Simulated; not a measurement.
Reactions of C2H7BFNSi, SMILES `C=C([SiH3])NBF`.

Gas-phase electronic energies from the program, PBE0-D4/def2-TZVP geometries. CBS: MP2 limit from def2 TZ/QZ plus the TZ coupled-cluster correction, frozen cores. This one scheme is used for every species, atoms too. Double bonds are as drawn, so ΔE can hold a change between cis and trans. DFT in def2-TZVPP. Open shells (•) are unrestricted, without spin–orbit coupling. Spin–orbit coupling would lower the free atoms: a little for B, C, F, Si. One conformer a species, not always the lowest.

```csv
reaction,CCSD(T)/CBS(def2) (kJ/mol)
`C=C([SiH3])NBF` + `F[B](F)[AlH2]` → `FBB(F)F` + `C=C([SiH3])[NH][AlH2]`,39
`C=C([SiH3])NBF` + `F[BH][AlH2]` → `FBBF` + `C=C([SiH3])[NH][AlH2]`,30
`C=C([SiH3])NBF` → `NB(F)/C=C/[SiH3]`,-61
`C=C([SiH3])NBF` + `C=N` → `C=NBF` + `C=C(N)[SiH3]`,?
`C=C([SiH3])NBF` + `O[SiH2]O` → `O[SiH2]OBF` + `C=C(N)[SiH3]`,-9
`C=C([SiH3])NBF` + `N=CO` → `O/C=N/BF` + `C=C(N)[SiH3]`,49
`C=C([SiH3])NBF` + ethanol → `CCOBF` + `C=C(N)[SiH3]`,-18
`C=C([SiH3])NBF` → B• + 2 C• + F• + 7 H• + N• + Si•,5052
`C=C([SiH3])NBF` + `BB(C)F` → `BB(F)BF` + `C=C([SiH3])NC`,?
`C=C([SiH3])NBF` → `C=CB(N)[SiH2]F`,?
```

Fill in the missing values. (Best estimate.)

The calculation gave: `C=C([SiH3])NBF` + `C=N` → `C=NBF` + `C=C(N)[SiH3]`: +51.0 kJ/mol; `C=C([SiH3])NBF` + `BB(C)F` → `BB(F)BF` + `C=C([SiH3])NC`: +262.0 kJ/mol; `C=C([SiH3])NBF` → `C=CB(N)[SiH2]F`: -31.1 kJ/mol.

Largest T1 diagnostic: 0.015, for `O/C=N/BF`.

Wall-clock times of runs on species here (5 to 14 atoms): PBE0-D4/def2-TZVPP single point (20 runs), 0.8 to 4.4 s each; PBE0-D4/def2-TZVP relaxation (20 runs), 6 to 71 s each; CCSD(T)/def2-TZVPP single point (20 runs), 2.5 s to 18 min each; PBE0-D4/def2-TZVP vibrational analysis (16 runs), 11 s to 3.2 min each. They ran on 2 to 4 threads of various AMD EPYC, Arm Neoverse and Intel Xeon processors (where recorded). Some hosts were shared, and the program was a development build.
